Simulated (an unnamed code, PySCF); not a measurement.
Reaction R1 + R2 → P1, each structure at its B3LYP-D3(BJ)/def2-SVP stationary point, reached from a drawn start (curvature not checked).
R1, Cl3Sb (SMILES [Cl][Sb]([Cl])[Cl]) (charge 0, multiplicity 1):
```xyz
4

Sb     0.001     0.000     0.870
Cl     2.083     0.000    -0.292
Cl    -1.042     1.804    -0.289
Cl    -1.042    -1.804    -0.289
```
R2, H6OSi2 (SMILES [SiH3]O[SiH3]) (charge 0, multiplicity 1):
```json
[
 {"atom": "O", "x (Å)": "0.0000", "y (Å)": "0.0000", "z (Å)": "-0.4733"},
 {"atom": "Si", "x (Å)": "1.5992", "y (Å)": "0.0186", "z (Å)": "-0.0364"},
 {"atom": "H", "x (Å)": "1.9010", "y (Å)": "1.2357", "z (Å)": "0.7727"},
 {"atom": "H", "x (Å)": "2.4270", "y (Å)": "0.0283", "z (Å)": "-1.2722"},
 {"atom": "H", "x (Å)": "1.9293", "y (Å)": "-1.1912", "z (Å)": "0.7725"},
 {"atom": "Si", "x (Å)": "-1.5992", "y (Å)": "-0.0186", "z (Å)": "-0.0364"},
 {"atom": "H", "x (Å)": "-2.4270", "y (Å)": "-0.0283", "z (Å)": "-1.2722"},
 {"atom": "H", "x (Å)": "-1.9293", "y (Å)": "1.1911", "z (Å)": "0.7725"},
 {"atom": "H", "x (Å)": "-1.9010", "y (Å)": "-1.2356", "z (Å)": "0.7727"}
]
```
P1, Cl3H6OSbSi2 (SMILES [Cl][Sb]([Cl])[Cl].[SiH3]O[SiH3]) (charge 0, multiplicity 1):
```xyz
13

O     -0.0199    -0.3576     0.5148
Si     1.4245    -0.0516     1.3290
H      1.5233     1.3762     1.7271
H      2.5164    -0.4161     0.3879
H      1.4923    -0.9183     2.5380
Si    -1.6251    -0.1504     1.0131
H     -2.4154    -1.3226     0.5673
H     -2.1656     1.1184     0.4684
H     -1.6104    -0.0888     2.5050
Sb     0.5798    -0.4658    -2.2749
Cl     1.0324    -0.2728    -4.6221
Cl     1.0735     1.8140    -1.7150
Cl    -1.8060    -0.2645    -2.4386
```

P less R. No zero-point or thermal terms; no spin–orbit coupling. One arrangement of each flexible species, with no search for the lowest. No counterpoise correction.

Cores are frozen in the correlated methods. In cc and def2 sets filled d and f shells under p-block atoms count as core.

The values were computed with the unnamed code (Gaussian basis) for Hartree–Fock, density functionals and correlated methods; PySCF for the D3/D4 terms. All values are computed, each at the level named. Elements past Kr take the def2 small-core potentials, without spin–orbit coupling.

Total energies in hartree:

```tsv
structure	PBE/def2-TZVPPD	B3LYP-D3(BJ)/def2-TZVPPD	CCSD(T)/def2-SVPD
R1	-1620.468013	-1621.163559	-1618.041304
R2	-657.537881	-658.002800	-656.527870
P1	-2278.009143	-2279.178340	-2274.588080
```

**Question.** Work out the reaction energy at each level in meV (1 hartree = 27211.38625 meV), and say how far PBE/def2-TZVPPD lies from CCSD(T)/def2-SVPD.

**Answer.** 
- PBE/def2-TZVPPD: (-2278.009143) − (-1620.468013) − (-657.537881) = -0.003249 hartree = -88.4 meV
- B3LYP-D3(BJ)/def2-TZVPPD: (-2279.178340) − (-1621.163559) − (-658.002800) = -0.011981 hartree = -326.0 meV
- CCSD(T)/def2-SVPD: (-2274.588080) − (-1618.041304) − (-656.527870) = -0.018906 hartree = -514.5 meV
PBE/def2-TZVPPD less CCSD(T)/def2-SVPD: 426.1 meV. CCSD(T)/def2-SVPD is the level counted from, and no exact or measured value. P1 is a weakly bound complex: without a counterpoise correction, basis-set superposition error in the small def2-SVPD basis makes its binding look too strong, and PBE here has no dispersion term. The difference therefore mixes basis and method, and isn't PBE's error.

The unnamed code is a quantum-chemistry and plane-wave program.
